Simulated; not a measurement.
Consider the redistribution: `C=[CH][Ge]([F])([F])[F]` + `N[SiH2][GeH3]` → `[NH2][Ge]([F])([F])[F]` + `C=C[SiH2][GeH3]`.

Isolated molecules relaxed with PBE0-D4/def2-TZVP; ΔE leaves out vibrations. CCSD(T)/CBS is the MP2 limit (def2-TZVPP, def2-QZVPP) plus CCSD(T) − MP2 in def2-TZVPP, frozen cores. DFT in def2-TZVPP. B3LYP here is the variant with VWN-RPA as its local correlation; programs differ in this. For Ge outer-core shells are correlated without core-valence functions, which leaves a few kJ/mol of doubt a bond. Scalar relativity is left out up to krypton. One conformer a species, not always the lowest.

```tsv
level	ΔE (eV)
r2SCAN-D4	0.21
B3LYP-D4	0.25
ωB97X-V	0.23
ωB97M-V	0.24
r2SCAN	0.21
B3LYP	0.26
HF/def2-TZVPP	0.22
CCSD(T)/def2-TZVPP	0.20
```

What does CCSD(T)/CBS give? (Best estimate.)

The program gave: +0.23 eV. The listed levels differ from it by -0.02, 0.02, 0.00, 0.01, -0.02, 0.03, -0.01, -0.03 eV.

Largest T1 diagnostic among the species: 0.013.

CCSD(T)/CBS has its own doubt, a few kJ/mol and more with outer-core shells, so smaller differences from it don't rank the levels.

Wall-clock times of runs on species here (7 to 12 atoms): PBE0-D4/def2-TZVPP single point (4 runs), 2.2 to 4 s each; CCSD(T)/def2-TZVPP single point (4 runs), 2.2 to 3.5 min each. They ran on 2 to 4 threads of Arm Neoverse V1 or Intel Xeon Platinum 8488C. The hosts were shared, and the program was a development build.
